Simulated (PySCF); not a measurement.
# Levels of Ra⁶⁹⁺ from EOM-EA-GCCSD

Reference: closed-shell Ra⁷⁰⁺, [Ar]; one electron is added. Calculated with PySCF 2.14, two-component X2C-1e with screened spin-orbit coupling, an even-tempered Gaussian basis (17 s from 8.9 bohr⁻², ratio 2.6; 15 p from 12 bohr⁻², ratio 2.6; 5 d from 12 bohr⁻², ratio 2.8; 3 f from 180 bohr⁻², ratio 2.8); frozen [Ne]; the 64 highest virtual spinors dropped; of the others 54 kept and the rest restored at second order. No Breit or QED terms. Binding energies in eV.

```csv
level,Koopmans,second order,EOM-CCSD
3d3/2,8244.7,8246.0,8245.8
3d5/2,8074.6,8075.6,8075.4
```

For comparison, the ionisation energy of Ra⁶⁹⁺ is 8250 ± 50 eV (theoretical estimate listed by NIST; NIST Atomic Spectra Database, ionization energies).

Only part of the computed levels is shown.
